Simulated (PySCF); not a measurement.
## U⁺ (uranium, charge +1) across methods

[Rn] 5f4 7s1, one real determinant (an excited configuration). Computed with PySCF 2.14 in cc-pVDZ-X2C (9s8p6d4f1g, 100 functions), with the spin-free X2C one-electron Hamiltonian (Gaussian nucleus).

| method | E (hartree) | mean ε 6p β (eV) | mean ε 7s α (eV) | mean ε 5f α (eV) | Σ⟨r²⟩ (bohr²) | ⟨S²⟩ |
| --- | --- | --- | --- | --- | --- | --- |
| PBE | -27983.57 | -26.195 | -9.059 | -7.508 | 76.46 | 8.750 |
| PBE0 | -27982.92 | -27.717 | -9.514 | -8.960 | 76.36 | 8.751 |
| LDA | -27967.34 | -26.542 | -9.317 | -7.550 | 76.29 | 8.750 |
| r2SCAN | -27982.94 | -26.706 | -9.101 | -7.701 | 76.41 | 8.751 |
| UHF | -27975.31918 | -31.033 | -10.475 | -12.716 | 77.46 | 8.753 |

⟨L²⟩ = 34.00 against 42 for a pure I term, so this real determinant mixes terms. Spin-orbit coupling, absent here, splits the open shell strongly.
